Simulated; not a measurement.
fac-ScBr3(THF)3 (C₁₂H₂₄Br₃O₃Sc). The state is a singlet with charge 0. Geometry r2SCAN-D4/def2-SVP.

```csv
atom,x (Å),y (Å),z (Å)
Br1,-0.781,2.918,2.090
Br2,-1.421,-0.803,3.291
Br3,2.284,0.517,2.834
C4,-0.626,-2.163,-0.058
C5,-0.180,-3.614,-0.102
C6,0.398,-3.790,1.301
C7,1.139,-2.481,1.508
C8,2.065,0.236,-0.859
C9,3.022,1.109,-1.652
C10,3.270,2.250,-0.666
C11,1.885,2.483,-0.092
C12,-1.463,1.264,-1.151
C13,-2.877,1.402,-1.687
C14,-3.664,1.616,-0.395
C15,-3.003,0.630,0.550
O16,0.377,-1.491,0.744
O17,1.238,1.169,-0.119
O18,-1.609,0.558,0.106
Sc19,0.018,0.544,1.695
H20,-0.669,-1.667,-1.040
H21,-1.601,-2.053,0.447
H22,-1.014,-4.297,-0.327
H23,0.601,-3.760,-0.869
H24,-0.416,-3.876,2.040
H25,1.059,-4.664,1.404
H26,1.178,-2.148,2.554
H27,2.164,-2.498,1.097
H28,1.405,-0.395,-1.473
H29,2.602,-0.399,-0.133
H30,3.935,0.567,-1.941
H31,2.539,1.485,-2.571
H32,3.952,1.919,0.136
H33,3.688,3.156,-1.128
H34,1.883,2.841,0.947
H35,1.274,3.164,-0.709
H36,-0.784,0.683,-1.794
H37,-1.010,2.249,-0.942
H38,-2.969,2.231,-2.405
H39,-3.197,0.473,-2.190
H40,-3.513,2.644,-0.023
H41,-4.745,1.436,-0.496
H42,-3.009,0.943,1.603
H43,-3.426,-0.387,0.474
```

Single mean-field runs in def2-SVP, def2-TZVP are fitted with def2-universal-jkfit. Another isomer (singlet) lies 0.15 eV lower at PBE0-D4/def2-TZVP; other spin states weren't run for this one.

Q: Estimate the orbital energies around the gap (eV) with HF/STO-3G, PBE-D4/def2-SVP, PBE-D4/def2-TZVP, r2SCAN-D4/def2-TZVP, ωB97M-V/def2-TZVP.

A: 
| orbital | HF/STO-3G | PBE-D4/def2-SVP | PBE-D4/def2-TZVP | r2SCAN-D4/def2-TZVP | ωB97M-V/def2-TZVP |
| --- | --- | --- | --- | --- | --- |
| HOMO−9 | -10.93 | -6.90 | -7.02 | -7.37 | -11.04 |
| HOMO−8 | -8.23 | -6.60 | -6.75 | -7.09 | -10.47 |
| HOMO−7 | -7.41 | -6.42 | -6.59 | -6.93 | -10.13 |
| HOMO−6 | -7.41 | -6.42 | -6.59 | -6.93 | -10.13 |
| HOMO−5 | -6.99 | -6.01 | -6.21 | -6.52 | -9.73 |
| HOMO−4 | -6.99 | -6.00 | -6.21 | -6.51 | -9.72 |
| HOMO−3 | -6.95 | -5.99 | -6.19 | -6.50 | -9.70 |
| HOMO−2 | -6.15 | -5.53 | -5.75 | -6.05 | -9.12 |
| HOMO−1 | -6.14 | -5.53 | -5.75 | -6.05 | -9.11 |
| HOMO | -6.02 | -5.46 | -5.68 | -5.98 | -9.03 |
| LUMO | 9.85 | -1.68 | -1.84 | -1.73 | 1.23 |
| LUMO+1 | 10.34 | -1.65 | -1.81 | -1.70 | 1.27 |
| LUMO+2 | 10.35 | -1.65 | -1.81 | -1.70 | 1.27 |
| LUMO+3 | 10.81 | -0.35 | -0.61 | -0.42 | 1.58 |
| LUMO+4 | 11.71 | -0.35 | -0.56 | -0.42 | 2.23 |
| LUMO+5 | 11.71 | -0.29 | -0.56 | -0.07 | 2.23 |

Cost: 5 timed runs behind this (inputs of 43 atoms) needed 1.7 to 9.1 s of wall time each (median 4.8 s), on one NVIDIA H100 GPU, with 4 threads of AMD EPYC 7R13. For example: PBE-D4/def2-SVP single point, 2.9 s; PBE-D4/def2-TZVP single point, 4.8 s; r2SCAN-D4/def2-TZVP single point, 5 s; wB97M-V/def2-TZVP single point, 9.1 s. Launch command: `dft run in.yaml --threads 4 --pin off --events-out ev --progress --plain --max-ram 46080MiB --backend cuda --devices 0, --max-vram 37GiB`. The times give a sense of scale, and aren't a controlled comparison. The hosts and some GPUs were shared, and the program was a development build.
